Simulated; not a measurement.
Question: Charge is removed step by step from the 7s1/2 level of Ac, starting from [Rn] 6d1 7s2. Code: a radial shooting solver on a logarithmic mesh with Libxc functionals. Model: Dirac Kohn-Sham, PBE, spin-unpolarised, spherical densities, point nucleus; open shells fill j = l - 1/2 first. At the starting occupation the eigenvalue is -3.897 eV. Estimate the energy to remove one whole electron from this level, the eigenvalue at the end, and how far E(n) bends from a straight line.

Answer: Delta-SCF 6.210 eV; final eigenvalue -8.615 eV; the deviation from the straight line is -0.590 eV at 0.5 electron removed, the largest on the grid computed. Slater's transition state (half an electron removed) gives 6.187 eV. Integrating minus the eigenvalue over the occupation (Janak's theorem) gives 6.210 eV. The mean slope of the eigenvalue, de/dn, is 4.72 eV per electron.

Timing: 5 timed runs behind this took 0.28 to 0.3 s of wall time each (median 0.29 s), on one thread (processor not recorded).
